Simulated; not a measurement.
The numbers below are computed, except where a source is named.
Species: Lr LX. Configuration: [Kr] 4d8 (the NIST ground configuration). Code: a radial shooting solver on a logarithmic mesh with Libxc functionals. Model: scalar-relativistic Kohn-Sham, SCAN, spin-polarised, spherical densities, finite nucleus; open shells are filled with parallel spins first (spin-orbit coupling, left out, can overturn this in heavy ions); meta-GGA in the generalised Kohn-Sham scheme; Fermi nuclear charge, rms radius 5.95 fm (estimated from 0.836 A^(1/3) + 0.57 fm).

Unscreened Slater integrals over Kohn-Sham orbitals (cm^-1). They are taken over the spin-up orbitals.

\begin{tabular}{lr}
integral & value \\ \hline
F0(4d,4d) & 735570 \\
F2(4d,4d) & 373320 \\
F4(4d,4d) & 254650 \\
F0(4d,4p) & 733760 \\
F2(4d,4p) & 373750 \\
G1(4d,4p) & 464020 \\
G3(4d,4p) & 297720 \\
F0(4d,4s) & 758110 \\
G2(4d,4s) & 375990 \\
F0(4p,4p) & 734330 \\
F2(4p,4p) & 380060 \\
F0(4p,4s) & 757960 \\
G1(4p,4s) & 500170 \\
F0(4s,4s) & 785530 \\
\end{tabular}

Derived for the open shells (J is the average intra-shell exchange parameter used in DFT+U). 4d: Racah B = F2/49 - 5 F4/441 = 4732 cm^-1, C = 35 F4/441 = 20210 cm^-1, C/B = 4.27, F4/F2 = 0.682, J = (F2 + F4)/14 = 44860 cm^-1.

Run time: the run behind this took 0.2 s of wall time on one thread (processor not recorded).
